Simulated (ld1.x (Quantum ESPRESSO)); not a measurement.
Values are calculated unless marked as measured or tabulated.
**Pseudopotentials across the periodic table**

Generated with ld1.x 7.5 (TM, RRKJ, ultrasoft, PAW), atompaw 4.2 or ONCVPSP 4.0.1. The cutoff is in Ry: for ld1.x and atompaw files where the sum of valence levels is converged to 10 mRy in a Bessel basis, for ONCV files where the hardest occupied wave has 1 mHa per electron of residual kinetic energy. The error is the largest all-electron minus pseudo excitation energy over each file’s own test configurations (ionisations up to +4, promotions, holes and added fractions of an electron), all of which were solved. The labels leave out finer settings (local radius, basis sizes, second energies), which also bear on the numbers. Spin-polarised tests are not counted. The rows are a selection from randomly drawn settings: files with unsolved tests, undetermined cutoffs or missed reference levels are left out.

A true bound ghost makes a file unfit for plane-wave use even where its test errors are small: the radial tests pick states by their node count and pass the ghost by.

| element | potential | cutoff (Ry) | largest error (meV) | bound ghosts |
| --- | --- | --- | --- | --- |
| Be | TM, LDA (PZ), scalar-relativistic, rc 1.40/4.20/4.20 (spd), local s, core correction yes, reference 2s2 2p0 | 10 | -188 | none |
| Si | TM, PW91, scalar-relativistic, rc 1.90/2.20 (sp), local p, core correction no, reference 3s2 3p2 | 15 | +87 | none |
| Mn | ultrasoft, BP86, fully relativistic, rc 2.14/2.98/1.36 (spd), local smoothed, core correction no, reference 3d5 4s1 4p0 | 55 | -143 | s |
| Cd | PAW, LDA (PZ), scalar-relativistic, rc 2.85/2.60/1.60 (spd), local smoothed, core correction yes, reference 4d10 5s2 5p0 | 45 | -124 | s |
| Cs | PAW, PBEsol, scalar-relativistic, rc 2.85/3.20/3.35 (spd), local smoothed, core correction yes, reference 5s2 5p6 5d0.5 6s0.5 6p0 | 8 | -18 | none |
| Po | TM, PBE, scalar-relativistic, rc 1.35/2.45 (sp), local smoothed, core correction no, reference 6s2 6p3 | 120 | +181 | s, p, d |
| Po | TM, PW91, scalar-relativistic, rc 1.40/1.70 (sp), local s, core correction yes, reference 6s2 6p4 | 100 | -403 | p |
| At | TM, PBE, scalar-relativistic, rc 1.55/1.80/1.85 (spd), local p, core correction no, reference 6s1 6p6 | 55 | -174 | d, s |

Question: Fill in the row for V: RRKJ, LDA (PZ), scalar-relativistic, rc 2.50/3.95/1.40 (spd), local s, core correction yes, reference 3d3 4s2 4p0.

Answer: cutoff 80 Ry, largest error -538 meV, bound ghosts: none.

Cost: 9 timed runs behind this needed 0.87 to 9.7 s of wall time each (median 2.1 s), on one thread (processor not recorded).
